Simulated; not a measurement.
Ionisation ladder of magnesium, from Mg I to Mg XII. Each ion is in the ground configuration listed by NIST, and IE = E(next ion) - E(this ion), with E = 0 for the bare nucleus. Calculated with a radial shooting solver on a logarithmic mesh with Libxc functionals: Dirac Kohn-Sham, exchange-only PBE, spin-unpolarised, spherical densities, finite nucleus; open shells fill j = l - 1/2 first; Fermi nuclear charge, rms radius 3.057 fm.

species  configuration  E (hartree)  IE, Delta-SCF (eV)  -e(HOMO) (eV)   HOMO  <r> HOMO (bohr)  IE, NIST (eV)       kind  error (eV)
Mg I          [Ne] 3s2   -199.87182               7.342          4.068  3s1/2             3.21          7.646       exp.      -0.304
Mg II         [Ne] 3s1   -199.60201              14.696         10.832  3s1/2             2.82         15.035       exp.      -0.339
Mg III            [Ne]   -199.06193              79.814         65.359  2p3/2            0.686         80.144       exp.      -0.330
Mg IV     [He] 2s2 2p5   -196.12883              110.85         94.810  2p3/2            0.643         109.27  semi-emp.        +1.6
Mg V      [He] 2s2 2p4   -192.05519              144.92         127.39  2p3/2            0.607         141.33  semi-emp.        +3.6
Mg VI     [He] 2s2 2p3   -186.72960              181.83         162.91  2p3/2            0.576          186.8  semi-emp.        -4.9
Mg VII    [He] 2s2 2p2   -180.04744              221.89         201.63  2p1/2            0.548          225.0  semi-emp.        -3.1
Mg VIII   [He] 2s2 2p1   -171.89320              263.99         242.55  2p1/2            0.524         265.92  semi-emp.        -1.9
Mg IX         [He] 2s2   -162.19183              327.57         308.44  2s1/2            0.572         327.99  semi-emp.        -0.4
Mg X          [He] 2s1   -150.15394              365.39         346.67  2s1/2            0.559         367.49     theory        -2.1
Mg XI             [He]   -136.72619              1776.6         1688.7  1s1/2            0.129         1761.8     theory       +14.8
Mg XII             1s1    -71.43890              1944.0         1864.0  1s1/2            0.126         1962.7     theory       -18.7

Reference values: NIST Atomic Spectra Database (exp. = measured, semi-emp. = semi-empirical, theory = theoretical value adopted there). The ionisation energy per charge of the ion left behind rises most, in proportion, at Mg XI ([He]), from 36.539 to 161.51 eV. Against the entries that are not theoretical the mean signed error is -0.8 % and the largest -4.0 %. Spin polarisation and multiplet splitting are left out, so open shells lie too high by an amount that depends on their filling.

Beside tabulated values, note that spin-unpolarised runs miss the spin-polarisation part of the exchange energy of open shells.

Time and hardware: 12 timed runs behind this took 0.02 to 0.06 s of wall time each (median 0.04 s), on one thread (processor not recorded).
